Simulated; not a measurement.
Values are calculated unless marked as measured or tabulated.
All-electron atom: Lr LXVII in [Kr] 4d1.

Code: a radial shooting solver on a logarithmic mesh with Libxc functionals. Model: non-relativistic Kohn-Sham, LB94 model potential, spin-polarised, spherical densities, point nucleus; open shells are filled with parallel spins first (spin-orbit coupling, left out, can overturn this in heavy ions); relativity is left out, which matters for an element this heavy.

Energy parts (eV):
part                   energy
kinetic             811882.34
electron-nucleus  -1749376.39
Hartree             135901.55
(The LB94 potential has no energy functional, so no total or exchange-correlation energy is given.)

Orbitals (lengths in bohr, moments of r in powers of bohr; <r^-3> diverges for s and p1/2):
orbital  occ.  eigenvalue (eV)  <r^-3>
1s down     1        -131360.6       -
1s up       1        -131360.5       -
2s up       1        -26667.21       -
2s down     1        -26666.20       -
2p up       3        -26036.90   40270
2p down     3        -26036.37   40280
3s down     1        -9786.862       -
3s up       1        -9786.464       -
3p down     3        -9482.793    9719
3p up       3        -9482.787    9724
3d up       5        -8927.289    1790
3d down     5        -8926.309    1789
4s up       1        -4911.040       -
4s down     1        -4907.416       -
4p up       3        -4769.984    3408
4p down     3        -4766.482    3412
4d up       1        -4522.825   615.7
4d down     0        -4519.913   617.0

The highest occupied level is 4d up at -4522.8 eV. Summed over all electrons, <r^2> = 1.165 bohr^2, which gives a Langevin (diamagnetic) susceptibility term of -0.923 x 10^-6 cm^3/mol. The spin density at the nucleus is -1.584 e/bohr^3 (1s 0.421, 2s -4.065, 3s 4.220, 4s -2.160). Spin moment in Bohr magnetons: 1. The density falls to 0.001 e/bohr^3 at r = 0.74 bohr. The electron density at the nucleus is 7.928e+05 e/bohr^3. For comparison, the ionisation energy in NIST's Atomic Spectra Database is 4630 eV (theoretical). In exact Kohn-Sham theory the highest level is minus the ionisation energy, but local and semilocal functionals leave it too shallow, through self-interaction and a potential that decays too fast; potentials with the right tail come closer.

Run time: the run behind this took 0.25 s (wall time) on one thread (processor not recorded).
